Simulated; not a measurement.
`[SiH3]B1NC1[SeH]` + `C#C` → `C#C[SeH]` + `[SiH3]B1CN1` at 600 K and 1 bar (formal exchange of groups at the Se–C bond).

Program: an electronic-structure code. Geometries: PBE0-D4/def2-TZVP. ΔE: electronic, gas phase. CCSD(T)/CBS is the MP2 limit (def2-TZVPP, def2-QZVPP) plus CCSD(T) − MP2 in def2-TZVPP, frozen cores. This one scheme is used for every species. For Se outer-core shells are correlated without core-valence functions, which leaves a few kJ/mol of doubt a bond. Scalar relativity is left out up to krypton. Each species was taken in one conformer, which may not be the lowest.

| species | CCSD(T)/CBS energy (Eh) | H − E (kJ/mol) | S (J/(mol·K)) |
| --- | --- | --- | --- |
| `[SiH3]B1NC1[SeH]` | -2810.90226 | 248.5 | 478.9 |
| `C#C` | -77.22717 | 96.2 | 235.4 |
| `C#C[SeH]` | -2477.92583 | 103.2 | 325.9 |
| `[SiH3]B1CN1` | -410.19867 | 240.5 | 403.8 |

H − E and S are ideal-gas, rigid-rotor, harmonic terms from PBE0-D4/def2-TZVP, for one conformer and one mirror image of each species. 1 Eh = 2625.50 kJ/mol, R = 8.31446 J/(mol·K).

**Question.** By hand: ΔE, ΔH, ΔS and ΔG.

**Answer.** ΔE = (-2477.92583) + (-410.19867) − (-2810.90226) − (-77.22717) = 0.00493 Eh = 12.9 kJ/mol. Δ(H − E) = 103.2 + 240.5 − 248.5 − 96.2 = -1.0, so ΔH = 11.9 kJ/mol. ΔS = 325.9 + 403.8 − 478.9 − 235.4 = 15.4 J/(mol·K). ΔG = 11.9 − 600 × (15.4)/1000 = 2.7 kJ/mol.

**Question.** By hand: the equilibrium constant, and the temperature at which ΔG would vanish if ΔH and ΔS stayed fixed.

**Answer.** log₁₀ K = −ΔG/(RT ln 10) = -0.2. ΔG = 0 at ΔH/ΔS = 773 K, though so small a ΔS makes that figure unsure.

TΔS isn't small against ΔH here. The sign of ΔG lies within the doubt. A doubt of 5 kJ/mol in ΔE shifts log₁₀ K by 0.4 here. Other conformers and mirror images would add mixing entropy, several J/(mol·K) or more a flexible species. These are equilibria of isolated gas molecules and say nothing of rates. Largest T1 diagnostic: 0.014 (customary marks: 0.02 for closed shells, 0.045 for open ones).

Wall times of runs on species here (4 to 11 atoms): PBE0-D4/def2-TZVPP single point (4 runs), 0.4 to 3.3 s each on 2 to 4 threads; CCSD(T)/def2-QZVPP single point, 10 s on 2 threads; PBE0-D4/def2-TZVP relaxation (4 runs), 2.4 to 41 s each on 2 to 4 threads; MP2/def2-QZVPP single point (3 runs), 8 to 25 s each on 2 to 4 threads; CCSD(T)/def2-TZVPP single point (4 runs), 1.1 to 88 s each on 2 to 4 threads; PBE0-D4/def2-TZVP vibrational analysis (4 runs), 6 s to 2.4 min each on 2 to 4 threads. They ran on AMD EPYC 7B13 or Arm Neoverse V1 (where recorded). Some hosts were shared, and the program was a development build.
